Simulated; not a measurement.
The numbers below are computed, except where a source is named.
All-electron atom: Ta2+ in [Xe] 4f14 5d3.

Code: a radial shooting solver on a logarithmic mesh with Libxc functionals. Model: scalar-relativistic Kohn-Sham, r2SCAN, spin-polarised, spherical densities, finite nucleus; open shells are filled with parallel spins first (spin-orbit coupling, left out, can overturn this in heavy ions); meta-GGA in the generalised Kohn-Sham scheme; Fermi nuclear charge, rms radius 5.3507 fm.

Energy parts (hartree):
| part | energy |
|---|---|
| total | -15603.1710 |
| kinetic | 17138.9932 |
| electron-nucleus | -38492.2019 |
| Hartree | 6065.3749 |
| exchange-correlation | -315.3372 |

Orbitals (lengths in bohr, moments of r in powers of bohr; <r^-3> diverges for s and p1/2; r(90%) holds 90 % of the orbital's charge):
orbital,occ.,eigenvalue (hartree),<r>,<r^-3>,r(90%)
1s down,1,-2478.848,0.01867,-,0.0340
1s up,1,-2478.847,0.01867,-,0.0340
2s up,1,-427.3003,0.07894,-,0.122
2s down,1,-427.2934,0.07894,-,0.122
2p up,3,-374.4534,0.07057,18750,0.115
2p down,3,-374.4483,0.07057,18750,0.115
3s down,1,-98.67597,0.2046,-,0.300
3s up,1,-98.67541,0.2046,-,0.300
3p down,3,-82.88160,0.2047,4171,0.306
3p up,3,-82.88157,0.2047,4171,0.306
3d up,5,-64.41822,0.1857,537.1,0.288
3d down,5,-64.41523,0.1857,537.1,0.288
4s up,1,-20.76968,0.4588,-,0.658
4s down,1,-20.76605,0.4589,-,0.658
4p up,3,-15.56559,0.4875,956.8,0.708
4p down,3,-15.56267,0.4876,956.3,0.708
4d up,5,-8.86923,0.5232,105.3,0.784
4d down,5,-8.86546,0.5231,105.3,0.784
5s up,1,-3.33394,1.109,-,1.60
5s down,1,-3.28458,1.099,-,1.58
5p up,3,-2.08910,1.299,129.0,1.90
5p down,3,-2.01486,1.280,134.4,1.87
4f up,7,-1.48543,0.6415,17.19,1.08
4f down,7,-1.47341,0.6349,17.34,1.06
5d up,3,-0.70562,1.955,6.643,3.02
6s up,0,-0.68747,2.847,-,4.10
5d down,0,-0.58638,1.951,7.088,3.06
6p up,0,-0.45499,3.584,15.77,5.17

The highest occupied level is 5d up at -19.201 eV. Summed over all electrons, <r^2> = 40.84 bohr^2, which gives a Langevin (diamagnetic) susceptibility term of -32.3 x 10^-6 cm^3/mol.

Run time: the calculation behind this took 0.16 s of wall time on one thread (processor not recorded).
